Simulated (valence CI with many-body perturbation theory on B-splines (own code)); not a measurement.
The numbers below are computed, except where a source is named.
## From CI to CI+MBPT in Mc¹²⁺

Level of theory: valence CI with perturbative core correlation (CI+MBPT): three valence electrons over a frozen Dirac-Fock core [Rn] 5f14, a basis of 9 s, 9 p, 10 d, 8 f, 5 g, 3 h, 1 i functions for each j, with the one-electron correlation potential Σ1 (screened to all orders), the two-electron term Σ2, the three-electron term Σ3, Breit, model QED; selected single and double excitations, second order for the rest, scaled by the run's own slope (own B-spline code, finite nucleus).

No measured spectrum was set against this ion. As an estimate, terms of the open shell hold to 2 to 4 % of their energy, and close levels can change places. Core correlation moves these levels by up to 13000 cm⁻¹, and in measured spectra 5 to 20 % of such shifts remained as error; rates that hang on mixing are uncertain with them. The list stops below the first excitations out of the core. The start configuration was taken from a lighter ion of the sequence.

Each rung adds one term. CI alone is the Dirac-Coulomb CI over the frozen core; QED comes last and gives the full result, which names the levels. Energies are above (6d3/2^3) J=3/2 on the same rung, in cm⁻¹.

Levels are named by their leading jj configuration (3d3/2^4 stands for four electrons in 3d with j = 3/2), which in mixed levels can hold well under half, so a name can repeat and another be missing. Letters in brackets count levels of one name in rising energy.

```csv
Level,CI alone,Σ1,Σ2,Σ3,Breit,QED,Full
(6d3/2^2 6d5/2) J=5/2 [a],44423,+2853,+389,+21,-655,+129,47159
(6d3/2^2 6d5/2) J=3/2,50768,+2796,+225,+72,-628,+129,53363
(6d3/2^2 6d5/2) J=7/2,55578,+2998,+264,-26,-692,+134,58256
(6d3/2^2 6d5/2) J=1/2,56169,+2850,+148,+62,-639,+135,58725
(6d3/2^2 6d5/2) J=9/2,56748,+2915,+110,+2,-680,+130,59224
(6d3/2^2 6d5/2) J=5/2 [b],80012,+3221,-16,-87,-702,+145,82573
(6d3/2 6d5/2^2) J=7/2 [a],98907,+5680,+1067,-3,-1299,+260,104611
(6d3/2 6d5/2^2) J=9/2,104132,+5805,+790,+26,-1339,+264,109677
(6d3/2 6d5/2^2) J=3/2 [a],107923,+5730,+1419,-38,-1288,+267,114013
(6d3/2 6d5/2^2) J=1/2,109611,+5759,+1319,+45,-1291,+281,115724
(6d3/2 6d5/2^2) J=5/2 [a],114707,+5587,+302,-141,-1259,+257,119454
(6d3/2 6d5/2^2) J=11/2,115201,+5844,+395,-39,-1349,+264,120317
(6d3/2 6d5/2^2) J=5/2 [b],121472,+5881,+1008,-102,-1315,+282,127225
(6d3/2 6d5/2^2) J=7/2 [b],123739,+5785,+446,-111,-1306,+270,128823
(6d3/2 6d5/2^2) J=3/2 [b],141120,+6186,+2063,-139,-1344,+290,148175
(6d5/2^3) J=9/2,157673,+8647,+1824,-27,-1978,+401,166540
(6d5/2^3) J=3/2,171386,+8380,+1822,-156,-1893,+405,179943
(6d5/2^3) J=5/2,182222,+8557,+2657,-220,-1913,+406,191710
(6d3/2^2 7s) J=3/2,207508,+1777,+3975,+243,+434,+1611,215547
(6d3/2^2 7s) J=5/2,214062,+1851,+4319,+154,+410,+1589,222386
(6d3/2^2 7s) J=1/2,234709,+1982,+3879,+155,+412,+1610,242748
(6d3/2 6d5/2 7s) J=7/2 [a],259002,+4647,+4950,+213,-236,+1753,270330
(6d3/2 6d5/2 7s) J=5/2 [a],264353,+4552,+4706,+183,-206,+1737,275326
(6d3/2 6d5/2 7s) J=3/2 [a],270897,+4616,+4258,+230,-203,+1755,281554
(6d3/2 6d5/2 7s) J=5/2 [b],274859,+4686,+4696,+89,-237,+1721,285814
(6d3/2 6d5/2 7s) J=9/2,274780,+4853,+4766,+100,-281,+1751,285969
(6d3/2 6d5/2 7s) J=3/2 [b],282211,+4759,+4544,+30,-238,+1719,293024
(6d3/2 6d5/2 7s) J=7/2 [b],282943,+4735,+4095,+87,-250,+1726,293337
(6d3/2 6d5/2 7s) J=1/2,288179,+4636,+4186,-42,-203,+1693,298449
(6d5/2^2 7s) J=9/2,318886,+7372,+5367,+82,-867,+1884,332724
(6d5/2^2 7s) J=5/2,327842,+7554,+5803,+111,-887,+1888,342312
```

The middle columns are the shifts that each term adds.

(1) How does the ionisation energy move along the ladder, and which term matters most?

## Answers

(1) CI alone 198.07, + Σ1 200.21, + Σ2 201.05, + Σ3 201.05, + Breit 200.93, + QED 200.96 eV. The largest step is Σ1, 2.13 eV.

Time and hardware: a run of the calculation behind this needed 2.5 min of wall time on one thread of Intel Xeon at 2.3 GHz. The host was shared with other jobs.
